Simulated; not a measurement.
Reactions of C8H18, SMILES `CC(C)(C)C(C)(C)C`.

Computed with an electronic-structure code on PBE0-D4/def2-TZVP structures; ΔE is electronic, products minus reactants. CCSD(T)/CBS is the MP2 limit (def2-TZVPP, def2-QZVPP) plus CCSD(T) − MP2 in def2-TZVPP, frozen cores. This one scheme is used for every species, atoms too. No spin–orbit coupling; open shells (•) take unrestricted orbitals. Spin–orbit coupling would lower the free atoms: a little for C. One conformer a species, not always the lowest.

```tsv
reaction	MP2/CBS(def2) (kcal/mol)	CCSD/CBS(def2) (kcal/mol)
`CC(C)(C)C(C)(C)C` + `CC(C)(C)O[Si]O` → `CC(C)(C)O[Si]OC(C)(C)C` + `CC(C)C`	7.0	3.4
`CC(C)(C)C(C)(C)C` → `CC(C)C(C)(C)C` + `[CH2]` (triplet)	108.0	100.6
`CC(C)(C)C(C)(C)C` + `O[SiH2]N[SiH2]Cl` → `CN([SiH2]O)[SiH2]Cl` + `CC(C)C(C)(C)C`	12.3	10.8
`CC(C)(C)C(C)(C)C` → 2 `C[C](C)C`•	93.5	80.8
`CC(C)(C)C(C)(C)C` → `CCCCC(C)(C)C`	0.5	-2.1
`CC(C)(C)C(C)(C)C` → `CCC(C)(CC)CC`	2.0	0.3
`CC(C)(C)C(C)(C)C` + H₂ → `CC(C)C(C)(C)C` + CH₄	-14.6	-17.8
`CC(C)(C)C(C)(C)C` → 8 C• + 18 H•	2501.3	2452.2
`CC(C)(C)C(C)(C)C` + `CCN` → `CCNC(C)(C)C` + `CC(C)C`	5.1	2.7
`CC(C)(C)C(C)(C)C` → `CCCC(CC)CC`	4.4	1.1
```

(1) Give the CCSD(T)/CBS values in the same order. (Best estimate.)

Largest T1 diagnostic: 0.013, for `CC(C)(C)O[Si]O`.

Results:

(1) The program gave: 4.5, 104.1, 11.2, 85.4, -0.8, 1.1, -16.2, 2480.9, 3.6, 2.6 kcal/mol.

Wall-clock times of runs on species here: CCSD(T)/def2-TZVPP single point (16 runs), 0.1 s to 11 min each. They ran on 2 to 6 threads of various AMD EPYC and Intel Xeon processors (where recorded), plus one NVIDIA H100 GPU for 9 of the runs. Some shared hosts and GPUs; development build.
